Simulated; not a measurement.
Reactions of C$_{2}$H$_{6}$ClInO, SMILES `C[CH2][In]([OH])[Cl]`.

Calculated with an electronic-structure code (gas phase, PBE0-D4/def2-TZVP geometries, no zero-point term in ΔE). CBS: MP2 limit from def2 TZ/QZ plus the TZ coupled-cluster correction, frozen cores. This one scheme is used for every species. DFT in def2-TZVPP. def2 core potentials past Kr. For I, In, Te, Y outer-core shells are correlated without core-valence functions, which leaves a few kJ/mol of doubt a bond. Each species was taken in one conformer, which may not be the lowest.

```json
{"reaction": "`C[CH2][In]([OH])[Cl]` + `CNC` → `C[N](C)[In]([OH])[Cl]` + `CC`", "CCSD(T)/CBS(def2) (eV)": "-0.27"}
{"reaction": "`C[CH2][In]([OH])[Cl]` + `BO[SiH2]S` → `BO[SiH2]SC` + `[CH3][In]([OH])[Cl]`", "CCSD(T)/CBS(def2) (eV)": "0.02"}
{"reaction": "`C[CH2][In]([OH])[Cl]` + `OB(O)[TeH]` → `CC[Te]B(O)O` + `[OH][InH][Cl]`", "CCSD(T)/CBS(def2) (eV)": "0.04"}
{"reaction": "`C[CH2][In]([OH])[Cl]` + `CC(=O)C(C)C` → `C[CH2][In]([Cl])[CH](C)C` + `CC(=O)O`", "CCSD(T)/CBS(def2) (eV)": "?"}
{"reaction": "`C[CH2][In]([OH])[Cl]` + `F[SiH2]I` → `CC[SiH](F)I` + `[OH][InH][Cl]`", "CCSD(T)/CBS(def2) (eV)": "-0.32"}
{"reaction": "`C[CH2][In]([OH])[Cl]` + `[CH3][Y]([OH])[F]` → `C[O][Y]([CH3])[F]` + `[CH3][In]([OH])[Cl]`", "CCSD(T)/CBS(def2) (eV)": "0.47"}
{"reaction": "`C[CH2][In]([OH])[Cl]` → `CC[O][InH][Cl]`", "CCSD(T)/CBS(def2) (eV)": "?"}
```

Fill in the missing values. (Estimate.)

The program gave: `C[CH2][In]([OH])[Cl]` + `CC(=O)C(C)C` → `C[CH2][In]([Cl])[CH](C)C` + `CC(=O)O`: +0.16 eV; `C[CH2][In]([OH])[Cl]` → `CC[O][InH][Cl]`: +0.65 eV.

Largest T1 diagnostic: 0.015, for `[OH][InH][Cl]`.

Wall times of runs on species here (5 to 19 atoms): PBE0-D4/def2-TZVPP single point (18 runs), 0.65 to 17 s each on 2 to 4 threads, plus one NVIDIA H100 GPU for 4 of the runs; PBE0-D4/def2-TZVP vibrational analysis (12 runs), 20 s to 3.3 min each on 2 to 4 threads. They ran on various AMD EPYC, Arm Neoverse and Intel Xeon processors (where recorded). Some hosts and some GPUs were shared, so the times are rough. The program was a development build.
